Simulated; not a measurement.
Results of a calculation; reference values are marked as such.
Isoelectronic series with 24 electrons, each ion in its NIST ground configuration. Code: a radial shooting solver on a logarithmic mesh with Libxc functionals. Model: Dirac Kohn-Sham, PBEsol, spin-unpolarised, spherical densities, finite nucleus; open shells fill j = l - 1/2 first; Fermi nuclear charge, rms radius of each element as measured or else 0.836 A^(1/3) + 0.57 fm. Total energies (hartree) and orbital eigenvalues (eV) (* marks an orbital that is empty in some or all of the ions):

ion,configuration,E (hartree),3d5/2,3d3/2,4s1/2*,3p3/2
Cr,[Ar] 3d5 4s1,-1049.47105,-2.8713,-2.9486,-4.0108,-44.9520
Cu5+,[Ar] 3d6,-1645.80477,-95.0895,-95.4813,-62.6309,-164.4823
Se10+,[Ar] 3d6,-2388.69893,-278.6241,-279.7943,-172.3131,-376.8334
Ru20+,[Ar] 3d6,-4322.63838,-879.6588,-884.9697,-529.1969,-1037.518
In25+,[Ar] 3d6,-5520.77200,-1294.694,-1304.155,-776.8507,-1484.557
Xe30+,[Ar] 3d6,-6879.13710,-1785.608,-1801.253,-1071.891,-2009.742
Pr35+,[Ar] 3d6,-8403.5005,-2352.320,-2376.765,-1415.692,-2613.667
Gd40+,[Ar] 3d6,-10100.6800,-2994.847,-3031.371,-1809.954,-3297.090
Tm45+,[Ar] 3d6,-11978.9460,-3713.265,-3765.897,-2256.762,-4060.910
W50+,[Ar] 3d6,-14048.0073,-4507.700,-4581.306,-2758.608,-4906.157
Au55+,[Ar] 3d6,-16319.7244,-5378.308,-5478.686,-3318.521,-5833.985
Po60+,[Ar] 3d6,-18808.2247,-6325.274,-6459.255,-3940.125,-6845.673
Ac65+,[Ar] 3d6,-21531.0022,-7348.802,-7524.352,-4627.856,-7942.623
Pu70+,[Ar] 3d6,-24508.9068,-8449.117,-8675.452,-5387.013,-9126.365
Es75+,[Ar] 3d6,-27771.0325,-9626.417,-9914.112,-6224.657,-10398.51
Rf80+,[Ar] 3d6,-31349.2991,-10880.96,-11242.07,-7148.715,-11760.83
Mt85+,[Ar] 3d6,-35289.4281,-12212.93,-12661.13,-8169.944,-13215.18

3d5/2 drops below 4s1/2 between Cr and Cu5+. 3d3/2 drops below 4s1/2 between Cr and Cu5+.

Timing: 17 timed runs behind this took 0.09 to 0.14 s of wall time each (median 0.1 s), on one thread (processor not recorded).
